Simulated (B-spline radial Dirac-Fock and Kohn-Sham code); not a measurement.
The computed values come from a B-spline atomic structure program: Dirac-Fock ΔSCF + Breit + QED. Correlation energy is missing from these numbers.

**Question.** An atom or ion in its tabulated ground configuration has these computed binding energies (the last is its least bound level). Which is it?

```tsv
level	binding energy (eV)
2s	26728.1
3d3/2	5186.9
3d5/2	4949.6
4s	2501.7
4d3/2	1672.4
5s	1052.4
5d	734.8
```

**Answer.** Cf²⁶⁺: Z = 98 with 72 electrons, [Xe] 4f14 5d4.

**Question.** Identify the element and charge state from the binding energies below (tabulated ground configuration; the least bound level is included).

```tsv
level	binding energy (eV)
1s	153128.6
2s	30266.7
3s	8112.0
3p1/2	7658.7
4f7/2	833.6
5p3/2	480.5
6p3/2	158.5
```

**Answer.** Lr⁹⁺: Z = 103 with 94 electrons, [Rn] 5f8. The hydrogen-like estimate √(E/Ry) = 106.1 for the K level lies 3.1 above Z (screening lowers it, relativity raises it); the outermost level, at 158.5 eV, fixes the charge.

**Question.** Identify the element and charge state from the binding energies below (tabulated ground configuration; the least bound level is included).

```csv
level,binding energy (eV)
1s,56506.3
2s,10295.5
3d3/2,2270.4
3d5/2,2231.5
4s,1219.6
4p3/2,1078.8
4d,933.1
```

**Answer.** Ho²⁶⁺: Z = 67 with 41 electrons, [Kr] 4d5. The hydrogen-like estimate √(E/Ry) = 64.4 for the K level lies 2.6 below Z (screening lowers it, relativity raises it); the outermost level, at 933.1 eV, fixes the charge.

**Question.** Identify the element and charge state from the binding energies below (tabulated ground configuration; the least bound level is included).

```
level  binding energy (eV)
   1s             109959.2
3d3/2               3802.9
   4s               1639.5
4p1/2               1480.8
4d5/2                983.2
   5s                583.2
   5d                365.7
```

**Answer.** Th¹⁶⁺: Z = 90 with 74 electrons, [Xe] 4f14 5d6. The hydrogen-like estimate √(E/Ry) = 89.9 for the K level lies 0.1 below Z (screening lowers it, relativity raises it); the outermost level, at 365.7 eV, fixes the charge.

**Question.** An atom or ion in its tabulated ground configuration has these computed binding energies (the last is its least bound level). Which is it?

```
level  binding energy (eV)
   1s             182287.9
   2s              40723.1
2p1/2              39670.0
2p3/2              30473.4
   3s              14321.3
3d5/2              10436.8
4p3/2               5842.7
```

**Answer.** Mt⁷³⁺: Z = 109 with 36 electrons, [Ar] 3d10 4s2 4p6. The hydrogen-like estimate √(E/Ry) = 115.7 for the K level lies 6.7 above Z (screening lowers it, relativity raises it); the outermost level, at 5842.7 eV, fixes the charge.
